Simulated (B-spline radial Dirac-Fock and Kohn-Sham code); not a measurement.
# Diagram lines of Th⁵⁺

System: thorium as Th⁵⁺, configuration [Xe] 4f14 5d10 6s2 6p5.

Input file task.json (cfg lists n, l and occupation; rrms is the nuclear radius in fm):

```json
{"items": [{
  "Z": 90,
  "q": 5,
  "cfg": [[1, 0, 2], [2, 0, 2], [2, 1, 6], [3, 0, 2], [3, 1, 6], [3, 2, 10], [4, 0, 2], [4, 1, 6], [4, 2, 10], [4, 3, 14], [5, 0, 2], [5, 1, 6], [5, 2, 10], [6, 0, 2], [6, 1, 5]],
  "A": 232,
  "rrms": 5.7848,
  "do": ["binding"]
}]}
```

Run with: `python xray_run.py task.json out`

Level of theory: Dirac-Fock ΔSCF + Breit + QED; a B-spline atomic structure program. A line energy is the difference of two single-hole energies; the list is a selection of electric-dipole transitions between resolved j subshells. The model has no electron correlation.

| line | energy (keV) | wavelength (Å) |
| --- | --- | --- |
| K-O2 | 109.408 | 0.11332 |
| Kβ2' (K-N3) | 108.669 | 0.11409 |
| Kβ2'' (K-N2) | 108.465 | 0.11431 |
| Kβ1 (K-M3) | 105.589 | 0.11742 |
| Kβ3 (K-M2) | 104.805 | 0.11830 |
| Kα1 (K-L3) | 93.342 | 0.13283 |
| Kα2 (K-L2) | 89.950 | 0.13784 |
| L1-O2 | 20.243 | 0.61247 |
| L2-P1 | 19.653 | 0.63087 |
| Lγ6 (L2-O4) | 19.600 | 0.63257 |
| Lγ3 (L1-N3) | 19.504 | 0.63567 |
| L2-O1 | 19.395 | 0.63924 |
| Lγ2 (L1-N2) | 19.301 | 0.64238 |
| Lγ1 (L2-N4) | 18.974 | 0.65343 |
| Lγ5 (L2-N1) | 18.357 | 0.67541 |
| Lβ3 (L1-M3) | 16.424 | 0.75489 |
| L3-P1 | 16.260 | 0.76250 |
| Lβ5 (L3-O5) | 16.214 | 0.76466 |
| L3-O4 | 16.207 | 0.76499 |
| Lβ1 (L2-M4) | 16.200 | 0.76534 |
| Lβ7 (L3-O1) | 16.003 | 0.77476 |
| Lβ4 (L1-M2) | 15.640 | 0.79273 |
| Lβ2 (L3-N5) | 15.619 | 0.79379 |
| Lβ15 (L3-N4) | 15.582 | 0.79571 |
| Lβ6 (L3-N1) | 14.964 | 0.82853 |
| Lη (L2-M1) | 14.501 | 0.85498 |
| Lα1 (L3-M5) | 12.966 | 0.95623 |
| Lα2 (L3-M4) | 12.807 | 0.96808 |
| Lℓ (L3-M1) | 11.109 | 1.1161 |
| M1-O2 | 4.9568 | 2.5013 |

Values without a named source are computed, but for edge energies of neutral atoms, which are taken from tables.
